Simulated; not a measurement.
Reactions of C3H7N (`C=CCN`).

Computed with an electronic-structure code on PBE0-D4/def2-TZVP structures; ΔE is electronic, products minus reactants. CBS: MP2 limit from def2 TZ/QZ plus the TZ coupled-cluster correction, frozen cores. This one scheme is used for every species. Functionals use def2-TZVPP. B3LYP here is the variant with VWN-RPA as its local correlation; programs differ in this. For Br outer-core shells are correlated without core-valence functions, which leaves a few kJ/mol of doubt a bond. Scalar relativity is left out up to krypton. One conformer a species, not always the lowest.

```csv
reaction,B2PLYP (eV),B3LYP-D4 (eV),HF/CBS(def2) (eV)
`C=CCN` + `N[SiH2]S` → `C=CS[SiH2]N` + CH₃NH₂,0.04,0.00,0.18
`C=CCN` + `[SiH3]S` → `NCS[SiH3]` + `C=C`,0.21,0.17,0.27
`C=CCN` + `BO` → `BOCN` + `C=C`,0.14,0.12,0.11
`C=CCN` + HBr → `C=CBr` + CH₃NH₂,0.17,0.17,0.25
`C=CCN` + H–F → `C=CCF` + NH₃,-0.05,-0.07,-0.13
```

Task: Give the CCSD(T)/CBS values in the same order. (An estimate is asked.)

Result: The calculation gave: 0.06, 0.19, 0.20, 0.22, 0.06 eV.

Largest T1 diagnostic: 0.014, for `BO`.

Wall-clock times of runs on species here (2 to 12 atoms): PBE0-D4/def2-TZVPP single point (14 runs), 0.15 to 3.5 s each; PBE0-D4/def2-TZVP vibrational analysis (13 runs), 1.2 s to 2 min each. They ran on 2 to 4 threads of various AMD EPYC, Arm Neoverse and Intel Xeon processors (where recorded). Some hosts were shared, and the program was a development build.
